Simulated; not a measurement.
Values are calculated unless marked as measured or tabulated.
Q: The uranium ion U64+, configuration [Ar] 3d10 (the NIST ground configuration). Level of theory: non-relativistic Kohn-Sham, LB94 model potential, spin-polarised, spherical densities, point nucleus; relativity is left out, which matters for an element this heavy (a radial shooting solver on a logarithmic mesh with Libxc functionals). Some entries of the table are withheld. Estimate them.

orbital  occ.  eigenvalue (hartree)  r(max) (bohr)
1s          2             -3848.135        0.01091
2s          2             -786.7433        0.05893
2p          6             -766.9475        0.04558
3s          2             -298.0192         0.1575
3p          6                   (1)         0.1473
3d         10             -271.5759            (2)
4s          0             -156.3631         0.3162
4p          0             -152.2428         0.3097

A: 
(1) 3p eigenvalue (hartree): -288.6492
(2) 3d r(max) (bohr): 0.1142

Cost: the run behind this took 0.11 s (wall time) on one thread (processor not recorded).
